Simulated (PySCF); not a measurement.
Job file and geometry (Å, from GFN2-xTB) of an NMR shielding run on SMILES C(=C)COB(O)C=C=S, C₅H₇BO₂S, GIAO PBE0/pcSseg-1 NMR shielding, non-relativistic, gas phase in PySCF; density fitting, a coarse starting grid and PySCF grid level 2 are the driver's defaults:

```
$ OMP_NUM_THREADS=1 python probes_run.py task.json out

{"job": {"kind": "nmr", "xc": "PBE0", "basis": "pcSseg-1"}, "charge": 0, "multiplicity": 1}
C     -2.734781     0.583631     0.347385
C     -1.788712     0.407432    -0.556926
C     -0.962625    -0.839476    -0.688188
O      0.418816    -0.572046    -0.843473
B      1.155956     0.127170     0.063765
O      0.687733     0.680907     1.206279
C      2.672972     0.269396    -0.287279
C      3.526149     0.914185     0.445795
S      4.497640     1.702712     1.367742
H     -3.313573     1.489538     0.395730
H     -2.985032    -0.180624     1.066397
H     -1.547383     1.182570    -1.271748
H     -1.260542    -1.378827    -1.596476
H     -1.123726    -1.499774     0.175169
H     -0.254303     0.594913     1.363150
H      3.003815    -0.205281    -1.198733
```

**Question.** Write the output of this run.

**Answer.** 
```
coarse grid: 14656 points
cycle   1  E = -767.4351658318  dE =  1.399e+00  |g| = 8.588e-01  |ddm| = 3.798e+00
cycle   2  E = -767.2952455222  dE =  1.399e-01  |g| = 1.213e+00  |ddm| = 1.452e+00
cycle   3  E = -767.5709770841  dE = -2.757e-01  |g| = 1.259e-01  |ddm| = 9.550e-01
cycle   4  E = -767.5746081542  dE = -3.631e-03  |g| = 6.155e-02  |ddm| = 1.830e-01
cycle   5  E = -767.5755065860  dE = -8.984e-04  |g| = 2.026e-02  |ddm| = 6.350e-02
cycle   6  E = -767.5755958326  dE = -8.925e-05  |g| = 5.926e-03  |ddm| = 1.993e-02
cycle   7  E = -767.5756042004  dE = -8.368e-06  |g| = 2.889e-03  |ddm| = 7.746e-03
final grid: 139016 points
cycle   8  E = -767.6510956248  dE = -6.060e-06  |g| = 1.653e-02  |ddm| = 3.407e-02
cycle   9  E = -767.6509001636  dE =  1.955e-04  |g| = 3.141e-02  |ddm| = 3.977e-02
cycle  10  E = -767.6511587447  dE = -2.586e-04  |g| = 3.614e-03  |ddm| = 2.945e-02
cycle  11  E = -767.6511622455  dE = -3.501e-06  |g| = 4.778e-04  |ddm| = 3.359e-03
cycle  12  E = -767.6511622813  dE = -3.584e-08  |g| = 1.749e-04  |ddm| = 4.866e-04
cycle  13  E = -767.6511622877  dE = -6.342e-09  |g| = 6.683e-05  |ddm| = 1.987e-04
cycle  14  E = -767.6511622886  dE = -9.607e-10  |g| = 2.035e-05  |ddm| = 5.995e-05
converged SCF energy = -767.6511622886

GIAO shielding tensors (ppm)
atom      isotropic    diamagn.    paramagn.     s11        s22        s33       span
  0 C       63.695     255.013    -191.318    -49.169     75.399    164.854    214.023
  1 C       36.315     260.460    -224.145    -83.913     40.766    152.092    236.005
  2 C      115.348     244.755    -129.407     89.793    108.300    147.951     58.159
  3 O      208.782     396.782    -188.000    127.724    190.329    308.293    180.569
  4 B       70.355     196.088    -125.733     54.271     69.168     87.626     33.355
  5 O      206.941     391.606    -184.665    118.856    210.880    291.086    172.230
  6 C      133.624     261.284    -127.660     39.470    139.841    221.560    182.090
  7 C      -64.389     265.566    -329.954   -200.830    -87.396     95.060    295.890
  8 S      282.838    1057.433    -774.595    102.251    191.276    554.989    452.738
  9 H       26.133      29.110      -2.977     23.042     25.411     29.945      6.903
 10 H       26.030      31.314      -5.284     22.499     25.998     29.594      7.094
 11 H       25.236      32.840      -7.604     22.022     25.720     27.965      5.943
 12 H       26.804      28.813      -2.008     22.382     26.687     31.344      8.961
 13 H       27.235      32.027      -4.792     23.842     26.218     31.646      7.804
 14 H       27.192      35.519      -8.327     18.965     24.950     37.661     18.696
 15 H       27.703      28.931      -1.228     24.325     27.055     31.729      7.404
```

Size and cost of the density-fitted run: 195 basis functions, 35 s wall time on 1 thread of an Arm Neoverse V2, shared host; peak memory 0.85 GiB.
